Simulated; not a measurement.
Q: The mean radii <r> (bohr) of the occupied orbitals of an atom or ion are listed with their occupations. All-electron calculation, scalar-relativistic Kohn-Sham, BLYP, spin-unpolarised, spherical densities, finite nucleus; Fermi nuclear charge, rms radius of each element as measured or else 0.836 A^(1/3) + 0.57 fm. Program: a radial shooting solver on a logarithmic mesh with Libxc functionals.

| orbital | occ. | <r> |
|---|---|---|
| 1s | 2 | 0.01181 |
| 2s | 2 | 0.04950 |
| 2p | 6 | 0.04750 |
| 3s | 2 | 0.1281 |
| 3p | 6 | 0.1346 |
| 3d | 10 | 0.1231 |
| 4s | 2 | 0.2748 |
| 4p | 6 | 0.3003 |
| 4d | 10 | 0.3102 |
| 4f | 14 | 0.2995 |
| 5s | 2 | 0.5558 |
| 5p | 6 | 0.6316 |
| 5d | 10 | 0.7276 |
| 6s | 2 | 1.206 |
| 6p | 4 | 1.502 |
| 5f | 12 | 1.014 |
| 6d | 2 | 2.197 |

Name the element and its charge.

A: Z = 101, mendelevium, charge +3: Md3+ in [Hg] 5f12 6p4 6d2. The 1s radius gives Z: for a bare nucleus <r> = (2 gamma + 1)/(2Z) with gamma = sqrt(1 - (Z/c)^2), 0.01164 bohr for Z = 101, and screening makes it slightly larger (0.01181 here). The occupations add up to 98, and the charge is Z minus that.

The run behind this took 0.68 s of wall time on one thread (processor not recorded).
